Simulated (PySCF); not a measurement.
C2H7AlO3, singlet, geometry from GFN2-xTB (such geometries of metal compounds can be far from the true shape); M062X/6-31G, IEF-PCM(acetonitrile) (PySCF).

PySCF was given this input:
```python
from pyscf import gto, scf, dft, solvent

mol = gto.Mole()
mol.atom = '''
    Al   -0.14136989    0.12104973    0.42906265
    O    -0.44208901    0.32562269    2.04631368
    H    -1.00051029    0.89240944    2.56116764
    O     0.93694806   -1.00603907   -0.13088730
    C     1.86912708   -2.03099598    0.05892265
    H     2.00485561   -2.25771204    1.11805386
    H     1.52329287   -2.93297251   -0.45376128
    H     2.83106207   -1.72680312   -0.36316213
    O    -0.95008233    1.07952350   -0.65784050
    C    -1.20736535    1.45765309   -1.97817893
    H    -0.61893866    0.87292617   -2.68730919
    H    -2.26925090    1.30977043   -2.19427574
    H    -0.96148631    2.51593556   -2.10367692
'''
mol.basis = '6-31g'
mol.verbose = 4
mol.build()

mf = dft.RKS(mol)
mf.xc = 'm062x'
mf = mf.PCM()
mf.with_solvent.method = 'IEF-PCM'
mf.with_solvent.eps = 35.688
mf.with_solvent.vdw_scale = 1.0
mf.kernel()
mf.analyze()
```

Problem. Write the output that PySCF gives for this input, abridged.

Solution. 
```
PySCF version 2.14.0

[INPUT] verbose = 4
[INPUT] num. atoms = 13
[INPUT] num. electrons = 56
[INPUT] charge = 0
[INPUT] spin (= nelec alpha-beta = 2S) = 0
[INPUT] symmetry False subgroup None
[INPUT] Mole.unit = angstrom
[INPUT] Symbol           X                Y                Z      unit          X                Y                Z       unit  Magmom
[...]
nuclear repulsion = 299.23840529918
number of shells = 46
number of NR pGTOs = 184
number of NR cGTOs = 72
basis = 6-31g
ecp = {}

******** <class 'pyscf.solvent._attach_solvent.PCMRKS'> ********
method = PCMRKS
initial guess = minao
damping factor = 0
level_shift factor = 0
DIIS = <class 'pyscf.scf.diis.CDIIS'>
diis_start_cycle = 1
diis_space = 8
diis_damp = 0
SCF conv_tol = 1e-09
SCF conv_tol_grad = None
SCF max_cycles = 50
direct_scf = True
direct_scf_tol = 1e-13
XC library pyscf.dft.libxc version 7.1.2
    S. Lehtola, C. Steigemann, M. J. T. Oliveira, and M. A. L. Marques,  SoftwareX 7, 1–5 (2018)
XC functionals = m062x
    Y. Zhao and D. G. Truhlar,  Theor. Chem. Acc. 120, 215 (2008)
    Y. Zhao and D. G. Truhlar,  Theor. Chem. Acc. 120, 215 (2008)
radial grids:
    Treutler-Ahlrichs [JCP 102, 346 (1995); DOI:10.1063/1.469408] (M4) radial grids

becke partition: Becke, JCP 88, 2547 (1988); DOI:10.1063/1.454033
pruning grids: <function nwchem_prune>
grids dens level: 3
symmetrized grids: False
atomic radii adjust function: <function treutler_atomic_radii_adjust>
small_rho_cutoff = 0
******** <class 'pyscf.solvent.pcm.PCM'> (In testing) ********

WARN: PCM is an experimental feature. It is still in testing.
Features and APIs may be changed in the future.

lebedev_order = 29 (302 grids per sphere)
eps = 35.688
frozen = False
Set gradient conv threshold to 3.16228e-05
Initial guess from minao.
tot grids = 158320
PCM E_diel = -0.00403078188049603
Solvent Energy = -0.00403078188049603
init E= -548.97879942405
[...]
PCM E_diel = -0.044547237547921
Solvent Energy = -0.044547237547921
cycle= 1 E= -548.220344807288  delta_E= 0.758  |g|= 0.982  |ddm|= 3.19
[...]
PCM E_diel = -0.0228582606158966
Solvent Energy = -0.0228582606158966
cycle= 2 E= -548.171480336274  delta_E= 0.0489  |g|= 1.13  |ddm|= 1.36
[...]
PCM E_diel = -0.0338227377589345
Solvent Energy = -0.0338227377589345
cycle= 3 E= -548.402012781409  delta_E= -0.231  |g|= 0.0328  |ddm|= 0.744
[...]
PCM E_diel = -0.0337546818489691
Solvent Energy = -0.0337546818489691
cycle= 4 E= -548.402240776372  delta_E= -0.000228  |g|= 0.0181  |ddm|= 0.043
[...]
PCM E_diel = -0.0337550299949924
Solvent Energy = -0.0337550299949924
cycle= 5 E= -548.402300428531  delta_E= -5.97e-05  |g|= 0.00305  |ddm|= 0.0132
[...]
PCM E_diel = -0.0337800989322196
Solvent Energy = -0.0337800989322196
cycle= 6 E= -548.40230296767  delta_E= -2.54e-06  |g|= 0.000293  |ddm|= 0.00386
[...]
PCM E_diel = -0.0337879860355746
Solvent Energy = -0.0337879860355746
cycle= 7 E= -548.402303035138  delta_E= -6.75e-08  |g|= 0.000163  |ddm|= 0.00096
[...]
PCM E_diel = -0.0337880520989404
Solvent Energy = -0.0337880520989404
cycle= 8 E= -548.402303043725  delta_E= -8.59e-09  |g|= 3.82e-05  |ddm|= 0.000211
[...]
PCM E_diel = -0.0337884810165149
Solvent Energy = -0.0337884810165149
cycle= 9 E= -548.402303044246  delta_E= -5.21e-10  |g|= 2.55e-05  |ddm|= 8.08e-05
[...]
PCM E_diel = -0.0337885889712651
Solvent Energy = -0.0337885889712651
Extra cycle  E= -548.402303044227  delta_E= 1.84e-11  |g|= 3e-05  |ddm|= 3.94e-05
converged SCF energy = -548.402303044227
**** SCF Summaries ****
Total Energy =                        -548.402303044227210
Nuclear Repulsion Energy =             299.238405299180215
One-electron Energy =                -1351.083605740699113
Two-electron Energy =                  503.476685986262964
Two-electron Coulomb Energy =          561.489761479513618
DFT Exchange-Correlation Energy =      -58.013075493250660
HOMO-LUMO gap [eV] =                    10.129042371862921
**** MO energy ****
[...]
 ** Mulliken pop on meta-lowdin orthogonal AOs  **
 ** Mulliken pop  **
 ** Mulliken atomic charges  **
charge of    0Al =      1.27563
charge of    1O =     -0.80162
charge of    2H =      0.37076
charge of    3O =     -0.65835
charge of    4C =     -0.10384
charge of    5H =      0.11191
charge of    6H =      0.11608
charge of    7H =      0.11612
charge of    8O =     -0.66351
charge of    9C =     -0.10437
charge of   10H =      0.11059
charge of   11H =      0.11530
charge of   12H =      0.11530
Dipole moment(X, Y, Z, Debye): -0.15736,  0.21027, -0.52559
```
